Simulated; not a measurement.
Ti(C5H4I)Cl3 (C₅H₄Cl₃ITi). Total charge 0; triplet. Geometry PBE-D4/def2-SVP, that of the neutral singlet; atoms count from 1.

| atom | x (Å) | y (Å) | z (Å) |
| --- | --- | --- | --- |
| Ti1 | -0.372 | -0.570 | 1.047 |
| C2 | -0.711 | 0.187 | -1.181 |
| I3 | -2.545 | -0.181 | -2.110 |
| C4 | 0.419 | -0.687 | -1.197 |
| C5 | 1.432 | -0.084 | -0.402 |
| C6 | 0.932 | 1.159 | 0.095 |
| C7 | -0.395 | 1.331 | -0.386 |
| H8 | 0.469 | -1.660 | -1.696 |
| H9 | 2.409 | -0.523 | -0.168 |
| H10 | 1.461 | 1.837 | 0.775 |
| H11 | -1.071 | 2.162 | -0.159 |
| Cl12 | -2.199 | 0.336 | 1.911 |
| Cl13 | 1.060 | -0.608 | 2.738 |
| Cl14 | -0.889 | -2.700 | 0.732 |

In the def2 sets I takes a core potential; there is no spin–orbit coupling. At PBE0-D4/def2-TZVP a singlet of charge 0 lies 2.68 eV below the triplet at the same geometry.

**Question.** Estimate the Mulliken populations from the PBE0/def2-TZVP orbitals of the program.

**Answer.** 
```json
{"atom": "Ti1", "charge (e)": "0.62", "spin (α − β)": "0.94", "d electrons": "2.58"}
{"atom": "C2", "charge (e)": "0.12", "spin (α − β)": "0.35", "d electrons": "–"}
{"atom": "I3", "charge (e)": "0.21", "spin (α − β)": "0.23", "d electrons": "–"}
{"atom": "C4", "charge (e)": "-0.24", "spin (α − β)": "-0.06", "d electrons": "–"}
{"atom": "C5", "charge (e)": "-0.07", "spin (α − β)": "0.17", "d electrons": "–"}
{"atom": "C6", "charge (e)": "-0.07", "spin (α − β)": "0.17", "d electrons": "–"}
{"atom": "C7", "charge (e)": "-0.24", "spin (α − β)": "-0.06", "d electrons": "–"}
{"atom": "H8", "charge (e)": "0.19", "spin (α − β)": "0.00", "d electrons": "–"}
{"atom": "H9", "charge (e)": "0.18", "spin (α − β)": "-0.01", "d electrons": "–"}
{"atom": "H10", "charge (e)": "0.18", "spin (α − β)": "-0.01", "d electrons": "–"}
{"atom": "H11", "charge (e)": "0.19", "spin (α − β)": "0.00", "d electrons": "–"}
{"atom": "Cl12", "charge (e)": "-0.37", "spin (α − β)": "0.03", "d electrons": "–"}
{"atom": "Cl13", "charge (e)": "-0.32", "spin (α − β)": "0.20", "d electrons": "–"}
{"atom": "Cl14", "charge (e)": "-0.37", "spin (α − β)": "0.02", "d electrons": "–"}
```
Mulliken values depend strongly on the basis.

**Question.** Where does the spin sit?

**Answer.** Summed by element: Ti 0.94, C 0.57, I 0.23, H -0.01, Cl 0.25, of 2 unpaired in all. Largest on single atoms: Ti1 0.94, C2 0.35, I3 0.23.

**Question.** And the Mayer bond orders between heavy atoms (over 0.3)?

**Answer.** Ti1–Cl12 1.02 (2.21 Å); Ti1–Cl13 0.97 (2.22 Å); Ti1–Cl14 1.03 (2.21 Å); C2–I3 1.26 (2.09 Å); C2–C4 1.13 (1.43 Å); C2–C7 1.13 (1.43 Å); C4–C5 1.40 (1.42 Å); C5–C6 1.14 (1.43 Å); C6–C7 1.40 (1.42 Å).
